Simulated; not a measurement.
C$_{4}$H$_{8}$BN, SMILES `BC(C)N=C=C` at its PBE0-D4/def2-TZVP geometry, where that method's forces vanish. Charge 0, multiplicity 1.

| atom | x (Å) | y (Å) | z (Å) |
| --- | --- | --- | --- |
| B1 | 1.5963 | -0.7535 | -0.7975 |
| C2 | 0.1290 | -0.3388 | -0.4708 |
| C3 | -0.6806 | -1.6395 | -0.6189 |
| N4 | -0.0351 | 0.1696 | 0.8828 |
| C5 | -0.3113 | 1.3172 | 1.1526 |
| C6 | -0.6051 | 2.5378 | 1.5225 |
| H7 | 1.8808 | -0.9716 | -1.9389 |
| H8 | 2.4019 | -0.9220 | 0.0674 |
| H9 | -0.2494 | 0.3839 | -1.2074 |
| H10 | -0.6166 | -2.0239 | -1.6383 |
| H11 | -0.3247 | -2.4067 | 0.0725 |
| H12 | -1.7298 | -1.4462 | -0.3867 |
| H13 | -1.6362 | 2.8351 | 1.6576 |
| H14 | 0.1809 | 3.2585 | 1.7032 |

(1) For each bond, give half the difference of the two atoms' forces along it (eV/Å; positive pushes the atoms apart) under PBE-D4, r2SCAN-D4, B3LYP-D4, ωB97M-V in def2-TZVPP. (An estimate is asked.)

Results:

(1) The program gave:
| bond | length (Å) | PBE-D4 | r2SCAN-D4 | B3LYP-D4 | ωB97M-V |
| --- | --- | --- | --- | --- | --- |
| B1–C2 | 1.559 | -0.11 | -0.06 | 0.01 | 0.05 |
| B1–H7 | 1.196 | 0.06 | -0.04 | -0.11 | -0.13 |
| B1–H8 | 1.194 | 0.08 | -0.03 | -0.11 | -0.12 |
| C2–C3 | 1.539 | 0.08 | 0.13 | 0.17 | 0.13 |
| C2–N4 | 1.455 | -0.09 | 0.16 | 0.22 | 0.23 |
| C2–H9 | 1.099 | 0.15 | -0.05 | -0.10 | -0.16 |
| C3–H10 | 1.091 | 0.07 | -0.05 | -0.08 | -0.06 |
| C3–H11 | 1.092 | 0.09 | -0.04 | -0.06 | -0.06 |
| C3–H12 | 1.092 | 0.13 | -0.02 | -0.08 | -0.09 |
| N4–C5 | 1.211 | 0.59 | 0.17 | -0.03 | 0.00 |
| C5–C6 | 1.309 | -0.06 | -0.03 | 0.04 | 0.10 |
| C6–H13 | 1.082 | 0.04 | -0.04 | -0.06 | -0.10 |
| C6–H14 | 1.082 | 0.04 | -0.04 | -0.06 | -0.10 |

B3LYP here is the variant with VWN-RPA as its local correlation; programs differ in this.

Wall-clock times of runs on this molecule (14 atoms): PBE-D4/def2-TZVPP single point, 3 s; PBE0-D4/def2-TZVPP single point, 3.3 s; r2SCAN-D4/def2-TZVPP single point, 5.5 s; B3LYP-D4/def2-TZVPP single point, 6 s; wB97M-V/def2-TZVPP single point, 13 s; PBE0-D4/def2-TZVP relaxation, 64 s. They ran on 4 threads of Arm Neoverse V2. The hosts were shared with other jobs. The program was a development build.
